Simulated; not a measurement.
A set of 12 reactions (bond dissociation), with CCSD(T)/CBS values in kJ/mol:

| reaction | ΔE |
| --- | --- |
| `O[SiH](Cl)CF` → `[CH2][SiH](O)Cl`• + F• | 447.5 |
| `CCC(C)C` → `CC[C](C)C`• + H• | 439.7 |
| `CO[SiH2][SiH3]` → `[SiH3]`• + `CO[SiH2]`• | 333.5 |
| `C=[CH][SnH2][CH3]` → `[CH3]`• + `C=[CH][SnH2]`• | 316.0 |
| `CSS[SiH3]` → `CS[S]`• + `[SiH3]`• | 303.4 |
| `[SH][Ge]([Cl])([Cl])[Cl]` → Cl• + `[SH][Ge]([Cl])[Cl]`• | 394.8 |
| `O[Si](F)(Cl)Cl` → H• + `[O][Si](F)(Cl)Cl`• | 551.4 |
| `[NH2][Al]([OH])[SH]` → `[NH2][Al][SH]`• + `[OH]`• | 554.0 |
| `O=C=N[SiH2]O` → `[N]=C=O`• + `O[SiH2]`• | 533.1 |
| `FCOC(F)F` → `[CH2]F`• + `[O]C(F)F`• | 440.3 |
| `N[SiH2]N[SiH](N)Cl` → Cl• + `N[SiH]N[SiH2]N`• | 504.3 |
| `O[Si](O)(O)O` → H• + `[O][Si](O)(O)O`• | 546.0 |

Gas-phase electronic energies from the program, PBE0-D4/def2-TZVP geometries. CCSD(T)/CBS is the MP2 limit (def2-TZVPP, def2-QZVPP) plus CCSD(T) − MP2 in def2-TZVPP, frozen cores. This one scheme is used for every species, atoms too. DFT in def2-TZVPP. B3LYP here is the variant with VWN-RPA as its local correlation; programs differ in this. No spin–orbit coupling; open shells (•) take unrestricted orbitals. Spin–orbit coupling would lower the free atoms: a little for Cl, F. def2 core potentials past Kr. Bonds to Ge, Sn are less sure, by a few kJ/mol each and by 10 to 20 or more in all where they break to atoms, as the def2 sets lack core-valence functions. Scalar relativity is left out up to krypton. Each species was taken in one conformer, which may not be the lowest.

Task: Give the mean, mean absolute and largest difference (level minus CCSD(T)/CBS, kJ/mol) for: B2PLYP, PBE, r2SCAN, PBE0, B3LYP, HF/def2-TZVPP, SCS-MP2/def2-TZVPP, CCSD/def2-TZVPP, HF/def2-QZVPP, MP2/def2-QZVPP, SCS-MP2/def2-QZVPP, HF/CBS(def2), MP2/CBS(def2), CCSD/CBS(def2). (Estimate.)

Result: The calculation gave: 
```
             level    mean  mean absolute  largest
            B2PLYP   -20.2           20.2    -27.5
               PBE   -27.5           30.1    -37.2
            r2SCAN   -31.1           31.1    -44.6
              PBE0   -26.3           26.3    -34.8
             B3LYP   -34.5           34.5    -50.1
     HF/def2-TZVPP  -130.9          130.9   -193.4
SCS-MP2/def2-TZVPP     3.0            5.9     28.5
   CCSD/def2-TZVPP   -21.5           21.5    -30.5
     HF/def2-QZVPP  -131.0          131.0   -192.8
    MP2/def2-QZVPP    17.9           19.0     48.8
SCS-MP2/def2-QZVPP    11.4           11.6     39.1
      HF/CBS(def2)  -131.0          131.0   -192.7
     MP2/CBS(def2)    23.7           23.7     55.8
    CCSD/CBS(def2)    -8.0            8.0    -14.0
```

The largest T1 diagnostic in the set is 0.026, for `[N]=C=O`• (customary mark 0.045).

CCSD(T)/CBS is a level of theory with its own doubt, and the functionals carry their triple-zeta basis error, so these figures describe this set and don't rank the functionals.

Wall times of runs on species here (2 to 17 atoms): PBE0-D4/def2-TZVPP single point (29 runs), 0.35 to 21 s each on 2 to 4 threads, plus one NVIDIA H100 GPU for 4 of the runs; MP2/def2-QZVPP single point (22 runs), 4 to 33 s each on 2 to 4 threads, plus one NVIDIA H100 GPU for 4 of the runs; CCSD(T)/def2-QZVPP single point (7 runs), 2.7 to 34 s each on 2 threads, plus one NVIDIA H100 GPU for 2 of the runs; PBE0-D4/def2-TZVP relaxation (29 runs), 1.4 to 73 s each on 2 to 4 threads, plus one NVIDIA H100 GPU for 4 of the runs; CCSD(T)/def2-TZVPP single point (29 runs), 1.1 s to 4.1 min each on 2 to 4 threads, plus one NVIDIA H100 GPU for 5 of the runs; PBE0-D4/def2-TZVP vibrational analysis (24 runs), 2.7 s to 4.1 min each on 2 to 4 threads, plus one NVIDIA H100 GPU for one of the runs. They ran on various AMD EPYC, Arm Neoverse and Intel Xeon processors (where recorded). Some hosts and some GPUs were shared, and the program was a development build.
